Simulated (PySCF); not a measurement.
Isomers of C6H16O2Sn. The calculation used PBE0-D3(BJ)/def2-SVP geometry optimisation, gas phase, def2 core potentials past Kr (PySCF 2.14.0). Energies are electronic, without zero-point or thermal terms, for one conformer each. No frequencies were run at this level. Point groups hold within 0.08 Å.

Problem. Rank from lowest to highest electronic energy at this level (kJ/mol).
A. SnEt2(OMe)2, `C[O][Sn]([O]C)([CH2]C)[CH2]C`
B. SnH2(OiPr)2 (`CC(C)[O][SnH2][O]C(C)C`)

Solution. B (0.0), A (31.7).

```csv
SMILES,E (Eh),E rel (kJ/mol),dipole (D),point group,"A, B, C (MHz)"
[H][Sn]([H])([O]C(C)C)[O]C(C)C,-602.30138,0.0,0.56,near C2,"1130, 711.8, 506.3"
C[CH2][Sn]([CH2]C)([O]C)[O]C,-602.28932,31.7,2.93,C1,"1110, 843.0, 791.9"
```

Problem. How do the relative energies change in single points at PBE0/pcSseg-1 (def2-TZVP on Sn) (no added dispersion term) on the same geometries?

Solution. 
```
                        SMILES  PBE0-D3(BJ)/def2-SVP (kJ/mol)  PBE0/pcSseg-1 (def2-TZVP on Sn) (kJ/mol)  shift
[H][Sn]([H])([O]C(C)C)[O]C(C)C                            0.0                                       0.0    0.0
  C[CH2][Sn]([CH2]C)([O]C)[O]C                           31.7                                      21.0  -10.7
```

Each column counts from its own lowest isomer. The order is unchanged; the largest shift is 10.7 kJ/mol.

Problem. As an exercise, what shares would exp(−E/RT) give at 1000 K from these electronic energies alone (no entropy, no degeneracies)?

Solution. RT = 8.314 kJ/mol: [H][Sn]([H])([O]C(C)C)[O]C(C)C 97.8 %, C[CH2][Sn]([CH2]C)([O]C)[O]C 2.2 %.

Wall-clock times with 25 atoms in the input: PBE0/pcSseg-1 Sn:def2-TZVP NMR shielding (2 runs), 1.8 to 2.7 min each; PBE0-D3(BJ)/def2-SVP geometry optimisation (2 runs), 16 min each. They ran on one thread of AMD EPYC or Arm Neoverse V1. This isn't a like-for-like benchmark. The hosts were shared with other jobs, which can slow a run.
